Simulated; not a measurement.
The numbers below are computed, except where a source is named.
All-electron atom: Po IV in [Hg] 6p1 (the NIST ground configuration).

Code: a radial shooting solver on a logarithmic mesh with Libxc functionals. Model: Dirac Kohn-Sham, PW91, spin-unpolarised, spherical densities, finite nucleus; open shells are shared between the two j in proportion to 2j + 1; Fermi nuclear charge, rms radius 5.5628 fm.

Energy parts (eV):
total: -605192.96
kinetic: 710122.96
electron-nucleus: -1533830.67
Hartree: 229620.67
exchange-correlation: -11105.93

Orbitals (lengths in bohr, moments of r in powers of bohr; r(90%) holds 90 % of the orbital's charge):
| orbital | occ. | eigenvalue (eV) | r(90%) | <r> |
|---|---|---|---|---|
| 1s1/2 | 2 | -93071.60 | 0.0285 | 0.01554 |
| 2s1/2 | 2 | -16807.90 | 0.102 | 0.06468 |
| 2p1/2 | 2 | -16166.66 | 0.0887 | 0.05291 |
| 2p3/2 | 4 | -13709.93 | 0.101 | 0.06208 |
| 3s1/2 | 2 | -4100.949 | 0.248 | 0.1681 |
| 3p1/2 | 2 | -3808.734 | 0.239 | 0.1587 |
| 3p3/2 | 4 | -3256.800 | 0.263 | 0.1754 |
| 3d3/2 | 4 | -2776.083 | 0.237 | 0.1521 |
| 3d5/2 | 6 | -2659.515 | 0.243 | 0.1571 |
| 4s1/2 | 2 | -976.0311 | 0.531 | 0.3700 |
| 4p1/2 | 2 | -847.9955 | 0.538 | 0.3704 |
| 4p3/2 | 4 | -711.0391 | 0.587 | 0.4052 |
| 4d3/2 | 4 | -502.2994 | 0.607 | 0.4079 |
| 4d5/2 | 6 | -476.7403 | 0.623 | 0.4189 |
| 4f5/2 | 6 | -205.2591 | 0.672 | 0.4260 |
| 4f7/2 | 8 | -199.2780 | 0.682 | 0.4320 |
| 5s1/2 | 2 | -200.4288 | 1.15 | 0.8099 |
| 5p1/2 | 2 | -155.2690 | 1.23 | 0.8588 |
| 5p3/2 | 4 | -128.0672 | 1.36 | 0.9459 |
| 5d3/2 | 4 | -64.1629 | 1.70 | 1.142 |
| 5d5/2 | 6 | -60.6676 | 1.76 | 1.180 |
| 5f5/2 | 0 | -12.1898 | 5.02 | 3.185 |
| 5f7/2 | 0 | -12.1226 | 5.05 | 3.218 |
| 6s1/2 | 2 | -43.6659 | 2.75 | 1.928 |
| 6p1/2 | 0.333333 | -32.7683 | 3.18 | 2.206 |
| 6p3/2 | 0.666667 | -29.1062 | 3.49 | 2.428 |
| 7s1/2 | 0 | -16.9163 | 5.65 | 4.071 |

The highest occupied level is 6p3/2 at -29.106 eV. The electron density at the nucleus is 3.217e+06 e/bohr^3.

Cost: the run behind this took 0.25 s (wall time) on one thread (processor not recorded).
